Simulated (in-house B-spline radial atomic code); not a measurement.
A calculation on neutral tennessine: its settings, and results tabulated from the run. Level of theory: scalar-relativistic (X2C) OLYP, spin-polarised, spherical fractional occupations, Fermi nucleus of rms radius 6.1289 fm; calculated with a radial B-spline atomic code at the basis-set limit.

Command:
```bash
python run_scf.py task.json out
```
Settings (nuclear radius in fm, mass in u):
```
Z                117
configuration    [Rn] 5f14 6d10 7s2 7p5
hamiltonian      x2c
method           optx,lyp
spin_polarised   True
nucleus          fermi
rms_radius       6.1289
atomic_mass      294.21084
speed_of_light   137.035999084
```

Output (hartree, bohr):
```
 radial grid: 76 intervals, B-splines of order 8, outer radius 50 bohr

 iter        energy (Eh)    residual
    1      -53055.322271    3.91e+00
    2      -53064.571393    4.36e-01
    3      -53065.426320    1.63e-01
    4      -53065.487430    6.59e-02
    5      -53065.494018    1.33e-02
    6      -53065.494638    2.30e-03
    7      -53065.494690    4.02e-04
    8      -53065.494693    6.13e-05
    9      -53065.494693    1.65e-05
   10      -53065.494693    2.40e-06
   11      -53065.494693    2.22e-07

 total energy                    -53065.49469
 kinetic                           79973.8702
 electron-nucleus                -150939.9464
 Hartree                           18707.2892
 exchange-correlation               -806.7077

 orbital      occ     eigenvalue          <r>       <r^2>       <1/r>       r_max
 1s up      1.000     -7926.0324   0.00789301 9.70303e-05     270.927    0.003465
 1s down    1.000     -7926.0319   0.00789301 9.70303e-05     270.927    0.003465
 2s up      1.000     -1650.1993    0.0364117  0.00165161     69.0403     0.03098
 2s down    1.000     -1650.1991    0.0364117  0.00165161     69.0403     0.03098
 2p up      3.000     -1222.1357    0.0378356  0.00178688     35.2585     0.02857
 2p down    3.000     -1222.1354    0.0378356  0.00178688     35.2585     0.02857
 3s up      1.000      -447.7203    0.0982605   0.0112452     22.5601     0.09169
 3s down    1.000      -447.7200    0.0982605   0.0112452     22.5601     0.09169
 3p up      3.000      -334.0416      0.10837    0.013783     13.8661      0.1005
 3p down    3.000      -334.0413      0.10837    0.013783     13.8661      0.1005
 3d up      5.000      -261.9237     0.102368   0.0122478     11.7082     0.08455
 3d down    5.000      -261.9234     0.102368   0.0122478     11.7082     0.08455
 4s up      1.000      -131.2587     0.211205   0.0506466     9.14773      0.2041
 4s down    1.000      -131.2584     0.211205   0.0506466     9.14773      0.2041
 4p up      3.000       -94.3566     0.238705   0.0649528      6.2648        0.23
 4p down    3.000       -94.3562     0.238704   0.0649526      6.2648        0.23
 4d up      5.000       -67.4710     0.249791   0.0717881     5.36037      0.2356
 4d down    5.000       -67.4706     0.249791   0.0717879     5.36038      0.2356
 5s up      1.000       -35.9360     0.414629     0.19264     4.10461      0.4044
 5s down    1.000       -35.9354     0.414629     0.19264      4.1046      0.4044
 5p up      3.000       -23.4093     0.480759    0.259638      2.9913      0.4648
 5p down    3.000       -23.4087     0.480755    0.259632     2.99131      0.4648
 4f up      7.000       -45.0010     0.236286   0.0642064     4.94257      0.1974
 4f down    7.000       -45.0007     0.236286   0.0642061     4.94258      0.1974
 5d up      5.000       -13.5567     0.544409    0.335486     2.49083      0.5147
 5d down    5.000       -13.5560     0.544396     0.33547     2.49089      0.5147
 6s up      1.000        -7.5085     0.823627    0.754928     1.82241      0.7857
 6s down    1.000        -7.5070     0.823688    0.755043     1.82227      0.7857
 6p up      3.000        -3.8777      1.01393      1.1476     1.33005      0.9455
 6p down    3.000        -3.8770      1.01384     1.14723     1.32997      0.9456
 5f up      7.000        -5.1304     0.625612    0.451625     2.06878      0.5564
 5f down    7.000        -5.1294     0.625604    0.451619     2.06884      0.5564
 6d up      5.000        -1.1305      1.35268     2.07744    0.962773       1.182
 6d down    5.000        -1.1270      1.34805     2.06124    0.965534       1.181
 7s up      1.000        -0.8878      1.87993     3.95437    0.712036       1.682
 7s down    1.000        -0.8725      1.86928     3.91076    0.717464       1.676
 7p up      3.000        -0.2322      2.79578     8.94765    0.453645       2.338
 7p down    2.000        -0.2084      2.83617     9.27624    0.450003       2.329

 Slater integrals (Eh)
   F0(7s up,7s up)               0.478837
   F0(7s up,7s down)             0.480198
   F0(7s up,7p up)               0.375114
   G1(7s up,7p up)               0.183482
   F0(7s up,7p down)             0.372217
   F0(7s down,7s down)           0.481574
   F0(7s down,7p up)             0.375651
   F0(7s down,7p down)           0.372747
   G1(7s down,7p down)           0.179310
   F0(7p up,7p up)               0.323628
   F2(7p up,7p up)               0.174907
   F0(7p up,7p down)             0.321491
   F2(7p up,7p down)             0.172939
   F0(7p down,7p down)           0.319386
   F2(7p down,7p down)           0.171026
```

Run time, properties included: 0.86 s on 1 thread of Arm Neoverse N1, on a shared host.

One-electron X2C: radii and densities carry no picture-change correction, so inner-shell <1/r> comes out high (for 1s by about 2 % at Z = 33, 5 % at 54, 10 % at 75, 30 % at 118) and <r> low.
